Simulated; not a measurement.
Relaxation path of CH9NSi2 (intended: SMILES C[SiH2][SiH2]N) (positions of C1 and Si3 exchanged). Method: PBE0/def2-TZVP, restricted.

Start geometry (after the exchange, C1 sits between Si2 and N4, and Si3 carries H5, H6 and H7):
```xyz
13

C     -1.1652    -0.7214     0.4756
Si     1.0535    -0.6665     0.2333
Si     1.5923     1.0874    -0.1075
N     -1.9410    -0.1189    -1.0192
H      2.6951     1.1192    -0.2223
H      1.2890     1.7379     0.7384
H      1.1124     1.4466    -1.0409
H      1.4445    -1.5265    -0.8932
H      1.6936    -1.1459     1.4670
H     -1.5523     0.1326     1.6083
H     -1.5959    -2.1040     0.7299
H     -1.6554     0.8802    -1.1248
H     -2.9706    -0.1207    -0.8446
```
Charge 0, spin multiplicity 1.

Energy above the end point at the optimiser's evaluations (trial steps that it rejected included):

```
evaluation | kcal/mol
        1 | ############################## 316.23
        2 | ############ 123.70
        3 | ### 33.27
        5 |  1.30
        6 |  0.38
        7 |  0.21
        8 |  0.02
        9 |  0.01
       10 |  0.00
       12 |  0.00
       13 |  0.00
       14 |  0.00
```

Distances along the way (Å), for pairs that are bonded in the intended structure but already apart at the start:

```tsv
evaluation	C1–H5	C1–H6	C1–H7	Si3–N4
1	4.33	3.48	3.49	3.84
3	4.62	3.64	3.65	3.78
6	4.73	3.86	3.90	3.72
8	4.78	3.94	3.93	3.80
11	4.76	3.95	3.88	3.79
14	4.76	3.95	3.88	3.79
```

Outcome: it keeps the connectivity that the exchange gave it and relaxes to that isomer, SMILES NC[SiH2][SiH3]; minimum (C1). Another start of this set ends 30.0 kcal/mol lower at this level (the intended structure, SMILES C[SiH2][SiH2]N; C1).
